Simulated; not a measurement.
Results of a calculation; reference values are marked as such.
Te50+, 2 electrons, occupied as 2p2 (not the ground configuration).

Level of theory: Dirac Kohn-Sham, LDA (Slater exchange, Perdew-Wang correlation), spin-unpolarised, spherical densities, point nucleus; open shells fill j = l - 1/2 first (a radial shooting solver on a logarithmic mesh with Libxc functionals).

Energy parts (eV):
| part | energy |
|---|---|
| total | -18983.888 |
| kinetic | 20878.037 |
| electron-nucleus | -40168.128 |
| Hartree | 545.292 |
| exchange-correlation | -239.088 |

Orbitals (lengths in bohr, moments of r in powers of bohr):
| orbital | occ. | eigenvalue (eV) | <r> | small-component weight |
|---|---|---|---|---|
| 1s1/2 | 0 | -37705.15 | 0.02744 | 3.73e-02 |
| 2p1/2 | 2 | -9258.349 | 0.09082 | 9.29e-03 |
| 2p3/2 | 0 | -8903.013 | 0.09572 | 8.92e-03 |
| 3p1/2 | 0 | -4014.459 | 0.2340 | 4.01e-03 |
| 3p3/2 | 0 | -3910.898 | 0.2409 | 3.90e-03 |
| 3d3/2 | 0 | -3888.595 | 0.2025 | 3.89e-03 |
| 3d5/2 | 0 | -3857.365 | 0.2049 | 3.85e-03 |

The highest occupied level is 2p1/2 at -9258.3 eV. The configuration is held as typed, so some empty levels lie below it. Summed over all electrons, <r^2> = 0.02008 bohr^2, which gives a Langevin (diamagnetic) susceptibility term of -0.0159 x 10^-6 cm^3/mol.

The run behind this took 0.02 s on one thread (processor not recorded).
